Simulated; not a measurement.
Reactions of GaH4NSe, SMILES `[NH2][GaH][SeH]`.

Program: an electronic-structure code. Geometries: PBE0-D4/def2-TZVP. ΔE: electronic, gas phase. CBS: MP2 limit from def2 TZ/QZ plus the TZ coupled-cluster correction, frozen cores. This one scheme is used for every species. DFT in def2-TZVPP. For Br, Ga, Ge, Se outer-core shells are correlated without core-valence functions, which leaves a few kJ/mol of doubt a bond. Scalar relativity is left out up to krypton. One conformer a species, not always the lowest.

```
                                                                      reaction  ωB97M-V (kJ/mol)  ωB97X-V (kJ/mol)
           `[NH2][GaH][SeH]` + `C#COC(C)F` → `CC(F)[O][GaH][NH2]` + `C#C[SeH]`               -16               -16
         `[NH2][GaH][SeH]` + `CC[SiH2]P` → `C[CH2][GaH][NH2]` + `P[SiH2][SeH]`                57                57
     `[NH2][GaH][SeH]` + `[AlH2][CH2]Cl` → `Cl[CH2][AlH][SeH]` + `[NH2][GaH2]`               -29               -27
     `[NH2][GaH][SeH]` + `ClC[SiH2]Br` → `[NH2][GaH][CH2]Cl` + `[SeH][SiH2]Br`                54                54
                  `[NH2][GaH][SeH]` + `[AlH3]` → `[AlH2][SeH]` + `[NH2][GaH2]`               -26               -24
               `[NH2][GaH][SeH]` + `CC(C)CCl` → `Cl[CH2][GaH][SeH]` + `CC(C)N`                94                96
 `[NH2][GaH][SeH]` + `C#[C][GeH2][C]#C` → `C#[C][GeH2][GaH][NH2]` + `C#C[SeH]`               121               122
                        `[NH2][GaH][SeH]` + `CSC` → `CSC[SeH]` + `[NH2][GaH2]`               148               148
              `[NH2][GaH][SeH]` + `[SiH3]CS` → `[NH2][GaH2]` + `SC[SiH2][SeH]`                44                45
`[NH2][GaH][SeH]` + `[OH][AlH][SiH3]` → `[OH][AlH][SiH2][SeH]` + `[NH2][GaH2]`                41                43
```

Question: Give the CCSD(T)/CBS values in the same order. (Estimate.)

Answer: the program gave: -23, 52, -29, 50, -25, 97, 125, 150, 46, 44 kJ/mol.

Largest T1 diagnostic: 0.014, for `[NH2][GaH2]`.

Wall-clock times of runs on species here (4 to 14 atoms): PBE0-D4/def2-TZVPP single point (26 runs), 0.35 to 7.5 s each on 2 to 4 threads, plus one NVIDIA H100 GPU for 2 of the runs; PBE0-D4/def2-TZVP vibrational analysis (20 runs), 6 s to 5 min each on 2 to 4 threads, plus one NVIDIA H100 GPU for one of the runs. They ran on various AMD EPYC, Arm Neoverse and Intel Xeon processors (where recorded). Some hosts and some GPUs were shared with other jobs. The program was a development build.
